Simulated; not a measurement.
B$_{2}$Cl$_{3}$, charge +1, singlet, geometry from GFN2-xTB (a state made from the parent by changing its charge); CCSD(T)/STO-3G.

The input:
Input:
```yaml
crystal:
  periodic: [false, false, false]
  atoms:
    - {symbol: Cl, position_ang: [2.49847408, -0.10345395, -0.02546910]}
    - {symbol: B, position_ang: [0.96574237, -0.36792660, -0.02108770]}
    - {symbol: B, position_ang: [-0.64549359, -0.30433388, -0.00477006]}
    - {symbol: Cl, position_ang: [-0.54010773, 1.47254949, 0.05522401]}
    - {symbol: Cl, position_ang: [-2.05255717, -1.17137187, -0.02214968]}
basis:
  gaussian:
    orbitals: STO-3G
total_charge: 1
magnetization: {spin_polarized: false}
correlation: {method: ccsd_t}
```

Question: Write the output that the program gives for this input, abridged.

Answer: 
```
Functional definition: HF
423 factors; integrals over basis functions are off by at most 1.9e-4 eV
mean field evaluation 1: about -38424.1990 eV, gradient 3.5e1 eV
mean field evaluation 2: about -38424.2513 eV, gradient 3.5e1 eV
mean field evaluation 4: about -38429.5003 eV, gradient 2.0e0 eV
mean field evaluation 8: about -38429.5205 eV, gradient 2.6e-2 eV
mean field evaluation 16: about -38429.4592 eV, gradient 2.7e-1 eV
mean field -38429.52051374 eV, -1412.2588304152 hartree, gradient 1.3e-6 eV, S^2 0.000000; 0 other end points of the search recorded, 0 dependent functions left out
17 core orbitals not correlated
reference -38429.52051374 eV, -1412.2588304152 hartree; 13, 13 occupied and 7, 7 virtual orbitals, 423 factors
second order -3.16990909 eV of doubles, -0.00000000 eV of singles
cycle   1  -3.32770092 eV  change   -1.6e-1 eV  update   1.1e-1
cycle   2  -3.58288528 eV  change   -2.6e-1 eV  update   3.1e-2
cycle   3  -3.63943533 eV  change   -5.7e-2 eV  update   1.8e-2
cycle   4  -3.64238870 eV  change   -3.0e-3 eV  update   4.0e-3
cycle   5  -3.64147275 eV  change    9.2e-4 eV  update   1.5e-3
cycle   6  -3.64128140 eV  change    1.9e-4 eV  update   4.3e-4
cycle   7  -3.64119012 eV  change    9.1e-5 eV  update   1.2e-4
cycle   8  -3.64117350 eV  change    1.7e-5 eV  update   4.6e-5
cycle   9  -3.64119040 eV  change   -1.7e-5 eV  update   1.6e-5
perturbative correction -0.23260145 eV, -0.0085479457 hartree
Total energy: -38433.39430558 eV, -1412.4011896399 hartree
```
